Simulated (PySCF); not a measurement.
HF2, charge -1, singlet, at a GFN2-xTB geometry (in this run its highest filled SCF level lies above zero, so its values depend strongly on the basis, on diffuse functions most of all); CASSCF(2,2)/STO-3G in PySCF.

Here is a job for PySCF.
```python
from pyscf import gto, scf, mcscf
import numpy

mol = gto.M(
    atom='''
F    -0.000000   -0.000000   -1.140699
H     0.000000    0.000000    0.000000
F     0.000000    0.000000    1.140699
''',
    basis='sto-3g',
    charge=-1,
    spin=0,
    verbose=4,
)

mf = scf.RHF(mol)
mf.kernel()
mc = mcscf.CASSCF(mf, 2, 2)
mc.fix_spin_(ss=0.0)
mc.kernel()
occ = numpy.linalg.eigvalsh(mc.fcisolver.make_rdm1(mc.ci, mc.ncas, mc.nelecas))[::-1]
ss = mc.fcisolver.spin_square(mc.ci, mc.ncas, mc.nelecas)[0]
print('natural occupations', occ.round(4), ' <S^2>', round(ss, 4))
```

What the program printed (banner, timings and long lists left out):

```
PySCF version 2.14.0

[INPUT] verbose = 4
[INPUT] num. atoms = 3
[INPUT] num. electrons = 20
[INPUT] charge = -1
[INPUT] spin (= nelec alpha-beta = 2S) = 0
[INPUT] symmetry False subgroup None
[INPUT] Mole.unit = angstrom
[INPUT] Symbol           X                Y                Z      unit          X                Y                Z       unit  Magmom
[INPUT]  1 F      0.000000000000   0.000000000000  -1.140699000000 AA    0.000000000000   0.000000000000  -2.155608700565 Bohr   0.0
[INPUT]  2 H      0.000000000000   0.000000000000   0.000000000000 AA    0.000000000000   0.000000000000   0.000000000000 Bohr   0.0
[INPUT]  3 F      0.000000000000   0.000000000000   1.140699000000 AA    0.000000000000   0.000000000000   2.155608700565 Bohr   0.0

nuclear repulsion = 27.1385061605384
number of shells = 7
number of NR pGTOs = 33
number of NR cGTOs = 11
basis = sto-3g
ecp = {}

******** <class 'pyscf.scf.hf.RHF'> ********
method = RHF
initial guess = minao
damping factor = 0
level_shift factor = 0
DIIS = <class 'pyscf.scf.diis.CDIIS'>
diis_start_cycle = 1
diis_space = 8
diis_damp = 0
SCF conv_tol = 1e-09
SCF conv_tol_grad = None
SCF max_cycles = 50
direct_scf = True
direct_scf_tol = 1e-13
Set gradient conv threshold to 3.16228e-05
Initial guess from minao.
init E= -195.986723860052
  HOMO = -0.545269416657003  LUMO = 0.459718773975966  gap/eV = 27.34712
cycle= 1 E= -196.326866922289  delta_E= -0.34  |g|= 0.272  |ddm|= 1.41
  HOMO = 0.13253999444434  LUMO = 1.135857717969  gap/eV = 27.30167
cycle= 2 E= -196.357444842168  delta_E= -0.0306  |g|= 0.0424  |ddm|= 0.37
  HOMO = 0.132907290872681  LUMO = 1.15413577411401  gap/eV = 27.78904
cycle= 3 E= -196.358228904764  delta_E= -0.000784  |g|= 0.00146  |ddm|= 0.0715
  HOMO = 0.133398105054344  LUMO = 1.15347383202788  gap/eV = 27.75767
cycle= 4 E= -196.358229585678  delta_E= -6.81e-07  |g|= 0.000165  |ddm|= 0.00215
  HOMO = 0.133437639319143  LUMO = 1.15358828824849  gap/eV = 27.75971
cycle= 5 E= -196.358229594845  delta_E= -9.17e-09  |g|= 1.1e-06  |ddm|= 0.000278
  HOMO = 0.13343828241383  LUMO = 1.15358360889517  gap/eV = 27.75957
cycle= 6 E= -196.358229594846  delta_E= -5.68e-13  |g|= 8.51e-10  |ddm|= 1.49e-06
  HOMO = 0.13343828199137  LUMO = 1.15358361173424  gap/eV = 27.75957
Extra cycle  E= -196.358229594846  delta_E= 8.53e-14  |g|= 1.29e-10  |ddm|= 1.18e-09
converged SCF energy = -196.358229594846

******** <class 'pyscf.mcscf.mc1step.CASSCF'> ********
CAS (1e+1e, 2o), ncore = 9, nvir = 0
max_cycle_macro = 50
max_cycle_micro = 4
conv_tol = 1e-07
conv_tol_grad = None
orbital rotation max_stepsize = 0.02
orbital rotation threshold for CI restart = 0.01
augmented hessian ah_max_cycle = 30
augmented hessian ah_conv_tol = 1e-12
augmented hessian ah_linear dependence = 1e-14
augmented hessian ah_level shift = 1e-08
augmented hessian ah_start_tol = 2.5
augmented hessian ah_start_cycle = 3
augmented hessian ah_grad_trust_region = 3
kf_trust_region = 3
kf_interval = 4
ci_response_space = 4
ci_grad_trust_region = 3
with_dep4 0
natorb = False
canonicalization = True
sorting_mo_energy = False
ao2mo_level = 2
internal_rotation = False
******** <class 'pyscf.fci.addons.SpinPenaltyFCISolver'> ********
max. cycles = 50
conv_tol = 1e-08
davidson only = True
linear dependence = 1e-12
level shift = 0.001
max iter space = 12
nroots = 1
pspace_size = 400
spin = None
CASCI E = -196.374924397018  S^2 = 0.0000000
Set conv_tol_grad to 0.000316228
macro iter   1 ( 16 JK    4 micro), CASSCF E = -196.378879203135  dE = -3.95480612e-03  S^2 = 0.0000000
               |grad[o]|=0.0419  |grad[c]|=0.021  |ddm|=0.00777  |maxRot[o]|= 0.14
macro iter   2 (  8 JK    2 micro), CASSCF E = -196.379722753603  dE = -8.43550467e-04  S^2 = 0.0000000
               |grad[o]|=0.00793  |grad[c]|=0.00586  |ddm|=8.52e-05  |maxRot[o]|=0.0947
macro iter   3 (  3 JK    1 micro), CASSCF E = -196.379749410109  dE = -2.66565061e-05  S^2 = 0.0000000
               |grad[o]|=0.00133  |grad[c]|=0.000869  |ddm|=0.000369  |maxRot[o]|= 0.02
macro iter   4 (  3 JK    1 micro), CASSCF E = -196.379749441085  dE = -3.09763948e-08  S^2 = 0.0000000
               |grad[o]|=0.000212  |grad[c]|=5.34e-05  |ddm|=2.38e-05  |maxRot[o]|=0.000402
1-step CASSCF converged in   4 macro ( 30 JK   8 micro) steps
CASSCF canonicalization
Density matrix diagonal elements [1.97064016 0.02935984]
CASSCF energy = -196.379749441085
CASCI E = -196.379749441085  E(CI) = -0.544827440535016  S^2 = 0.0000000
natural occupations [1.9706 0.0294]  <S^2> 0.0
```
